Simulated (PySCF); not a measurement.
**How the electrostatic solvation energy scales with the dielectric constant**

System: H6ClNSi2 (SMILES N[SiH2][SiH2]Cl), singlet, geometry from GFN2-xTB. Level: M062X/6-31G run with PySCF. Sums are taken with unrounded values, so a last digit can differ.

IEF-PCM at a fixed geometry gives E(solvent) - E(gas) = -6.38 kcal/mol in methanol (ε = 32.613). Other solvents: dichloromethane (ε = 8.93), n-hexane (ε = 1.8819).

**Question.** Estimate the other solvents by scaling with f(ε) = (ε - 1)/(2ε + 1) (Onsager, for a dipole).

**Answer.** f = 0.4774 for methanol; each estimate is -6.38 × f(ε)/0.4774.
| solvent | f(ε) | estimate (kcal/mol) | IEF-PCM run (kcal/mol) |
|---|---|---|---|
| dichloromethane | 0.4205 | -5.62 | -5.55 |
| n-hexane | 0.1851 | -2.48 | -2.33 |
The scaling leaves out higher multipoles, the cavity's shape and the solute's polarisation. Cavity and dispersion terms are in neither column.
